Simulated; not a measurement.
`C[Si]1([SiH3])[BH][AlH]1` + H₂ → `C[SiH]1[BH][AlH]1` + SiH₄ at 298.15 K and 1 bar (hydrogenolysis of the Si–Si bond).

Program: an electronic-structure code. Geometries: PBE0-D4/def2-TZVP. ΔE: electronic, gas phase. CBS: MP2 limit from def2 TZ/QZ plus the TZ coupled-cluster correction, frozen cores. This one scheme is used for every species. Close contacts that the SMILES don't draw, and that count in the energies: H···Al 1.90 Å in `C[Si]1([SiH3])[BH][AlH]1`.

| species | CCSD(T)/CBS energy (Eh) | H − E (kJ/mol) | S (J/(mol·K)) |
| --- | --- | --- | --- |
| `C[Si]1([SiH3])[BH][AlH]1` | -887.77439 | 242.1 | 384.3 |
| H₂ | -1.17544 | 35.1 | 130.4 |
| `C[SiH]1[BH][AlH]1` | -597.47411 | 188.0 | 337.5 |
| SiH₄ | -291.46306 | 92.1 | 204.8 |

H − E and S are ideal-gas, rigid-rotor, harmonic terms from PBE0-D4/def2-TZVP, for one conformer and one mirror image of each species. For small species the MP2-based limit differs from directly extrapolated CCSD(T) by up to some mEh (0.8 for H₂); such offsets cancel only in part. 1 Eh = 2625.50 kJ/mol, R = 8.31446 J/(mol·K).

Problem. By hand: ΔE, ΔH, ΔS and ΔG.

Solution. ΔE = (-597.47411) + (-291.46306) − (-887.77439) − (-1.17544) = 0.01266 Eh = 33.2 kJ/mol. Δ(H − E) = 188.0 + 92.1 − 242.1 − 35.1 = 2.9, so ΔH = 36.1 kJ/mol. ΔS = 337.5 + 204.8 − 384.3 − 130.4 = 27.6 J/(mol·K). ΔG = 36.1 − 298.15 × (27.6)/1000 = 27.9 kJ/mol.

Problem. By hand: the equilibrium constant, and the temperature at which ΔG would vanish if ΔH and ΔS stayed fixed.

Solution. log₁₀ K = −ΔG/(RT ln 10) = -4.9. ΔG = 0 at ΔH/ΔS = 1308 K.

ΔH outweighs TΔS. A doubt of 5 kJ/mol in ΔE shifts log₁₀ K by 0.9 here. Other conformers and mirror images would add mixing entropy, several J/(mol·K) or more a flexible species. These are equilibria of isolated gas molecules and say nothing of rates. Largest T1 diagnostic: 0.016 (customary marks: 0.02 for closed shells, 0.045 for open ones).

Wall times of runs on species here (2 to 13 atoms): PBE0-D4/def2-TZVP relaxation (4 runs), 0.15 to 48 s each; PBE0-D4/def2-TZVP vibrational analysis (4 runs), 0.15 s to 3 min each. They ran on 2 to 4 threads of Arm Neoverse V1 (where recorded). Some hosts were shared, and the program was a development build.
